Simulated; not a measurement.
Reactions of AlCl2HO, SMILES `[OH][Al]([Cl])[Cl]`.

Gas-phase electronic energies from the program, PBE0-D4/def2-TZVP geometries. CBS: MP2 limit from def2 TZ/QZ plus the TZ coupled-cluster correction, frozen cores. This one scheme is used for every species. Functionals use def2-TZVPP. B3LYP here is the variant with VWN-RPA as its local correlation; programs differ in this. def2 core potentials past Kr. For In, Se, Sn outer-core shells are correlated without core-valence functions, which leaves a few kJ/mol of doubt a bond. Scalar relativity is left out up to krypton. Each species was taken in one conformer, which may not be the lowest. Close contacts that the SMILES don't draw, and that count in the energies: S···B 2.35 Å in `CB(C)CS`.

```tsv
reaction	B3LYP-D4 (kJ/mol)
`[OH][Al]([Cl])[Cl]` + `C=CCC#N` → `N#[C][Al]([Cl])[Cl]` + `C=CCO`	153
`[OH][Al]([Cl])[Cl]` + `C[Se][InH2]` → `C[Se][Al]([Cl])[Cl]` + `[OH][InH2]`	94
`[OH][Al]([Cl])[Cl]` + `C#CCCC` → `C#[C][Al]([Cl])[Cl]` + `CCCO`	141
`[OH][Al]([Cl])[Cl]` + `[SH][SnH2][Cl]` → aluminium trichloride + `[OH][SnH2][SH]`	53
`[OH][Al]([Cl])[Cl]` + `[F][Zn-]1[O]C(C(F)(F)F)=CC(C(F)(F)F)=[O+]1` → `[OH][Al-]1([Cl])[O]C(C(F)(F)F)=CC(C(F)(F)F)=[O+]1` + `[F][Zn][Cl]`	-99
`[OH][Al]([Cl])[Cl]` + `BN` → `N[BH][Al]([Cl])[Cl]` + H₂O	148
`[OH][Al]([Cl])[Cl]` + `N=C(N)[SiH2]Cl` → `[OH][Al]([Cl])[SiH2]Cl` + `N=C(N)Cl`	174
`[OH][Al]([Cl])[Cl]` + `N[SiH2]B(F)F` → `N[SiH2][Al]([OH])[Cl]` + `FB(F)Cl`	53
`[OH][Al]([Cl])[Cl]` + `CB(C)CS` → `[SH][Al]([Cl])[Cl]` + `CB(C)CO`	74
`[OH][Al]([Cl])[Cl]` + `C[SeH]` → `C[Se][Al]([Cl])[Cl]` + H₂O	20
```

Give the CCSD(T)/CBS values in the same order. (Estimate.)

Computed: 153, 91, 141, 49, -90, 145, 183, 58, 80, 12 kJ/mol.

Largest T1 diagnostic: 0.017, for `[OH][InH2]`.

Wall times of runs on species here (3 to 18 atoms): PBE0-D4/def2-TZVPP single point (29 runs), 0.2 to 14 s each on 2 to 11 threads, plus one NVIDIA H100 GPU for 2 of the runs; PBE0-D4/def2-TZVP vibrational analysis (23 runs), 0.8 s to 7.5 min each on 2 to 11 threads, plus one NVIDIA H100 GPU for one of the runs. They ran on various AMD EPYC, Arm Neoverse and Intel Xeon processors (where recorded). Some hosts were shared with other jobs. The program was a development build.
